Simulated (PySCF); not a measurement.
From results back to the method.

2-bromo-1,1,1,2-tetrafluoroethane, C₂HBrF₄.
Cartesian coordinates in Å at the PBE0-D3(BJ)/def2-TZVP level; atoms count from 1:
```
atom  x, y, z in Å
F1     0.4812    1.6906   -0.1247
C2     0.2537    0.5158    0.4933
Br3    1.8914   -0.1961    1.2107
C4    -0.3724   -0.4553   -0.5104
F5     0.4288   -0.7120   -1.5334
F6    -0.6860   -1.5992    0.0922
F7    -1.4964    0.0845   -0.9863
H8    -0.4311    0.6609    1.3289
```

The closed-shell ground state was solved 4 times with PySCF (density fitting, gas phase), always in the pcSseg-2 basis (293 functions), with these functionals: B97-2, KT3, PBE0 and wB97X-D. Isolated species at its PBE0-D3(BJ)/def2-TZVP geometry, gas phase. The calculation is non-relativistic and has no spin–orbit coupling, an omission that weighs most on bromine.

| row | total energy (Eh) | HOMO (eV) | LUMO (eV) | dipole (D) |
| --- | --- | --- | --- | --- |
| P | -3049.8286 | -8.91 | -0.80 | 1.40 |
| Q | -3051.1195 | -8.63 | -0.87 | 1.38 |
| R | -3065.6315 | -7.62 | -1.86 | 1.29 |
| S | -3050.5159 | -10.78 | 1.05 | 1.42 |

**Question.** Which functional belongs to which row?

**Answer.** P = PBE0, Q = B97-2, R = KT3, S = wB97X-D. By rising HOMO–LUMO gap: KT3 (GGA) 5.76 eV; B97-2 (global hybrid, 21 % exact exchange) 7.76 eV; PBE0 (global hybrid, 25 % exact exchange) 8.11 eV; wB97X-D (range-separated hybrid) 11.83 eV. Total energies of different functionals aren't bounds to one another; each is stationary for its own functional.

The pairwise dispersion term of wB97X-D wasn't added to the energies; at a given geometry it leaves orbitals and properties as they are.

Wall times with 8 atoms in the input: B97-2/pcSseg-2 NMR shielding, 40 s; PBE0/pcSseg-2 NMR shielding, 46 s; KT3/pcSseg-2 NMR shielding, 53 s; wB97X-D/pcSseg-2 NMR shielding, 55 s. They ran on one thread of Intel Xeon Platinum 8375C. Each time covers all that its run computed. The hosts were shared with other jobs.
